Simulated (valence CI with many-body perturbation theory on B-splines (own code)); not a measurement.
**Ac VIII in brief**

Level of theory: configuration interaction combined with many-body perturbation theory (CI+MBPT): four valence electrons over a frozen Dirac-Fock core [Xe] 4f14 5d10, a basis of 9 s, 9 p, 8 d, 6 f, 3 g, 1 h functions for each j, with the one-electron correlation potential Σ1, the two-electron term Σ2, the three-electron term Σ3, Breit, model QED; selected CI, second order for the rest, scaled by the run's own slope (own B-spline code, finite nucleus).

No measured levels were compared; by estimate levels hold to about 250 cm⁻¹ or 0.2 % of their energy and the worst to 1 %, as in measured heavy ions of charge 2 to 7; those with d or f electrons hold less well.

Levels are named by their leading jj configuration (3d3/2^4 stands for four electrons in 3d with j = 3/2), which in mixed levels can hold well under half, so a name can repeat and another be missing.

Rates and lifetimes use the calculated energies. Strong lines usually hold to 10 to 20 %, long lifetimes can be off by a factor of two.

(1) What is the ground level?

(2) Name the longest-lived excited levels whose lifetime is computed, and their main decay.

(3) How well does LS coupling describe the low levels?

(4) Where does the other parity begin?

(5) Among levels below 336310 cm⁻¹, which E1 lines absorb most strongly from the ground level?

## Answers

(1) (6s^2 6p1/2^2) J=0, composition 74 % 6s2.6p2 3P + 25 % 6s2.6p2 1S.

(2) (6s^2 6p1/2 6p3/2) J=2 at 69292 cm⁻¹ lives 4.58 ms, mostly by E2 to (6s^2 6p1/2^2) J=0; (5f5/2 6s^2 6p1/2) J=3 at 187430 cm⁻¹ lives 905 μs, mostly by E2 to (6s^2 6p1/2 6p3/2) J=2; (5f7/2 6s^2 6p3/2) J=5 at 263820 cm⁻¹ lives 321 μs, mostly by M1 to (5f7/2 6s^2 6p1/2) J=4.

(3) Among the lowest 20 levels the leading LS term, summed over configurations, holds 65 % on average. For single configurations the figures are 62 % in LS and 90 % in jj coupling. Terms mix most in the J = 3 level at 256720 cm⁻¹, where the leading one holds 40 %.

(4) At (6s 6p1/2^2 6p3/2) J=2, 196860 cm⁻¹.

(5) to (6s^2 6p1/2 6d3/2) J=1 at 36.47 nm, f = 2.78; to (6s 6p1/2^2 6p3/2) J=1 at 45.80 nm, f = 0.555; to (6s^2 6p1/2 7s) J=1 at 30.37 nm, f = 0.289.

Cost: the run behind this needed 4.2 min of wall time on one thread of Arm Neoverse N1. The host was shared, so the time is rough.
